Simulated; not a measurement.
Fr I, 87 electrons, occupied as [Rn] 7s1.

All-electron calculation, Dirac Kohn-Sham, PBEsol, spin-unpolarised, spherical densities, finite nucleus; Fermi nuclear charge, rms radius 5.6951 fm. Program: a radial shooting solver on a logarithmic mesh with Libxc functionals.

Energy parts (eV):
total: -661567.99
kinetic: 787487.83
electron-nucleus: -1688344.38
Hartree: 250896.21
exchange-correlation: -11607.64

Orbitals (lengths in bohr, moments of r in powers of bohr; <r^-3> diverges for s and p1/2):
orbital  occ.  eigenvalue (eV)   <1/r>  <r^-3>      <r>
1s1/2       2        -101067.4   111.2       -  0.01481
2s1/2       2        -18472.58   27.81       -  0.06150
2p1/2       2        -17793.10   27.78       -  0.05012
2p3/2       4        -14885.88   21.36   28860  0.05967
3s1/2       2        -4555.602   10.17       -   0.1599
3p1/2       2        -4244.308   10.09       -   0.1506
3p3/2       4        -3584.722   8.396    6987   0.1679
3d3/2       4        -3076.525   8.299    1236   0.1453
3d5/2       6        -2939.009   7.940   980.5   0.1505
4s1/2       2        -1101.379   4.344       -   0.3502
4p1/2       2        -963.1602   4.237       -   0.3496
4p3/2       4        -796.2071   3.653    1781   0.3851
4d3/2       4        -571.8275   3.466   291.1   0.3851
4d5/2       6        -540.7557   3.340   225.1   0.3961
4f5/2       6        -247.3261   3.043   52.92   0.3945
4f7/2       8        -239.7059   2.996   49.85   0.4002
5s1/2       2        -220.5036   1.874       -   0.7507
5p1/2       2        -169.6308   1.760       -   0.7891
5p3/2       4        -133.7700   1.546   379.5   0.8720
5d3/2       4         -60.2194   1.301   47.54    1.017
5d5/2       6         -55.2464   1.254   36.12    1.050
6s1/2       2         -28.2911  0.7423       -    1.766
6p1/2       2         -15.6167  0.6320       -    2.054
6p3/2       4         -11.0396  0.5440   45.90    2.352
7s1/2       1          -2.1721  0.2270       -    5.493

The highest occupied level is 7s1/2 at -2.172 eV. Summed over all electrons, <r^2> = 100.6 bohr^2, which gives a Langevin (diamagnetic) susceptibility term of -79.7 x 10^-6 cm^3/mol. For comparison, the ionisation energy in NIST's Atomic Spectra Database is 4.073 eV (measured). In exact Kohn-Sham theory the highest level is minus the ionisation energy, but local and semilocal functionals leave it too shallow, through self-interaction and a potential that decays too fast; potentials with the right tail come closer. The electron density at the nucleus is 4.081e+06 e/bohr^3.

Beside tabulated values, note that spin-unpolarised runs miss the spin-polarisation part of the exchange energy of open shells.

The calculation behind this took 0.23 s of wall time on one thread (processor not recorded).
